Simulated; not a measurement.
Reactions of C₃H₉NO (`CC(O)CN`).

Isolated molecules relaxed with PBE0-D4/def2-TZVP; ΔE leaves out vibrations. CCSD(T)/CBS adds triple-zeta CCSD(T) − MP2 to the extrapolated MP2 energy (def2 sets, frozen cores). This one scheme is used for every species. Functionals use def2-TZVPP. Triplets are unrestricted, without spin–orbit coupling. Elements past krypton have def2 core potentials. For Ge, Se, Te outer-core shells are correlated without core-valence functions, which leaves a few kJ/mol of doubt a bond. Scalar relativity is left out up to krypton. One conformer a species, not always the lowest.

```csv
reaction,CCSD(T)/CBS(def2) (kcal/mol)
`CC(O)CN` → `COCCN`,16.9
`CC(O)CN` + `B[SeH]` → `B[Se]C(C)O` + CH₃NH₂,?
`CC(O)CN` → `CNCOC`,18.9
`CC(O)CN` + H₂Te → `NC[TeH]` + `CCO`,7.1
`CC(O)CN` + `[NH2][Ge]([F])([F])[F]` → `C[NH][Ge]([F])([F])[F]` + `NCCO`,15.5
`CC(O)CN` → `[CH2]` (triplet) + `NCCO`,?
`CC(O)CN` → `CNC(C)O`,5.5
`CC(O)CN` → `[CH2]` (triplet) + `CC(N)O`,101.5
`CC(O)CN` → `CN(C)CO`,13.6
`CC(O)CN` + H₂ → `CCCN` + H₂O,?
```

Q: Fill in the missing values. (An estimate is asked.)

A: the program gave: `CC(O)CN` + `B[SeH]` → `B[Se]C(C)O` + CH₃NH₂: +4.7 kcal/mol; `CC(O)CN` → `[CH2]` (triplet) + `NCCO`: +110.0 kcal/mol; `CC(O)CN` + H₂ → `CCCN` + H₂O: -19.0 kcal/mol.

Largest T1 diagnostic: 0.013, for `B[SeH]`.

Wall-clock times of runs on species here (2 to 14 atoms): PBE0-D4/def2-TZVPP single point (19 runs), 0.05 to 7.5 s each; PBE0-D4/def2-TZVP vibrational analysis (17 runs), 0.15 s to 5.1 min each. They ran on 2 to 4 threads of various AMD EPYC, Arm Neoverse and Intel Xeon processors (where recorded). Some hosts were shared with other jobs. The program was a development build.
